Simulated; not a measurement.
Values are calculated unless marked as measured or tabulated.
Coulomb parameter of the 5d shell of neutral rhenium in the model configuration [Xe] 4f14 5d5.5 6s1.5, as a second difference U = [E(n + 0.5) + E(n - 0.5) - 2 E(n)] / (0.5)^2 with all orbitals relaxed. "Bare": the charge of the atom changes with n. "Screened": the 6s shell takes up the change at fixed total charge, which measures U(5d,5d) + U(6s,6s) - 2 U(5d,6s). Level of theory: scalar-relativistic Kohn-Sham, BLYP, spin-unpolarised, spherical densities, finite nucleus; Fermi nuclear charge, rms radius 5.3698 fm (a radial shooting solver on a logarithmic mesh with Libxc functionals). Estimate both.

Answer. U(bare) = 8.162 eV, U(screened by 6s) = 0.733 eV, against the Slater integral F0(5d,5d) = 12.579 eV with frozen orbitals. The step up makes a negative ion, whose loosely bound charge lowers the bare value.

Run times: 5 timed runs behind this took 0.12 to 0.13 s of wall time each (median 0.12 s), on one thread (processor not recorded).
